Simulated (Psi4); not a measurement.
C4H11O2Si, doublet, at a GFN2-xTB geometry.

The Psi4 input:
```
memory 2 GB

molecule {
0 2
C     2.50956801   -0.33715163   -0.50159280
O     1.18589813   -0.54426342   -0.49242899
Si   -0.09634703    0.32736023    0.06431798
C     0.08491397    0.56869646    1.94980227
C    -0.29953025    1.97595272   -0.84901090
O    -1.40716230   -0.52405946   -0.36963077
C    -1.74604251   -1.84561263   -0.05309563
H     3.09287207   -1.05822443   -1.03995583
H     2.90557224    0.62238376   -0.22879432
H    -0.79770730    1.03382863    2.37813934
H     0.23386391   -0.38211570    2.45666585
H     0.93529574    1.19896111    2.19324396
H     0.58934802    2.58832915   -0.73430592
H    -1.14129601    2.54332284   -0.46896003
H    -0.45952338    1.82002152   -1.91108109
H    -0.92748070   -2.52521655   -0.29582714
H    -2.62572280   -2.11177404   -0.63985926
H    -1.97970534   -1.93728600    1.01014335
}

set {
  basis sto-3g
  reference uhf
}

energy('mp2.5')
print_variables()
```

Task: Predict the MP2 correlation energy from MP2.5/STO-3G (Psi4).

Result: -0.3001 Eh

Task: What is the computed total energy (MP2.5/STO-3G)?

Result: -589.6787 Eh

Task: Estimate the nuclear repulsion energy that MP2.5/STO-3G returns for this input.

Result: 408.0205 Eh

Task: Give the number of basis functions at the level MP2.5/STO-3G.

Result: 50

Task: What is the computed SCF-reference <S^2> (MP2.5/STO-3G)?

Result: 0.760

These values belong to the state on which the SCF converged, which isn't shown to be the lowest.
